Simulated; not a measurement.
The gradient vanishes at this geometry of Cl2H4Si2 (drawn as Cl[SiH2][SiH2]Cl).

```xyz
8

Cl     2.0994     1.1084    -1.0408
Si     1.1516    -0.2288     0.2019
Si    -1.1912     0.0169    -0.0061
Cl    -1.6121     1.4994    -1.3684
H      1.5846     0.0405     1.5875
H      1.5703    -1.5921    -0.1802
H     -1.8083    -1.2372    -0.4819
H     -1.7944     0.3930     1.2879
```
Charge 0, spin multiplicity 1.

A frequency calculation with frozen-core MP2/def2-TZVP, restricted follows. What does it show?

First-order saddle, 56i cm⁻¹. Vibrational wavenumbers (cm⁻¹): 56i, 84, 206, 375, 411, 549 (the lowest ones). The lowest imaginary mode moves mainly H6, H8, H5, H7. Stepping along it and relaxing lowers the energy by 5.56 kJ/mol: the bonds are kept (that point against this one: another conformation, Cl–Si–Si–Cl torsions 62° against 0°), and the point group is then C2 (minimum). Another start of this set ends 1.79 kJ/mol lower than the final point (same bonds; that end against this one: another conformation, Cl–Si–Si–Cl torsions 180° against 62°; C2h).
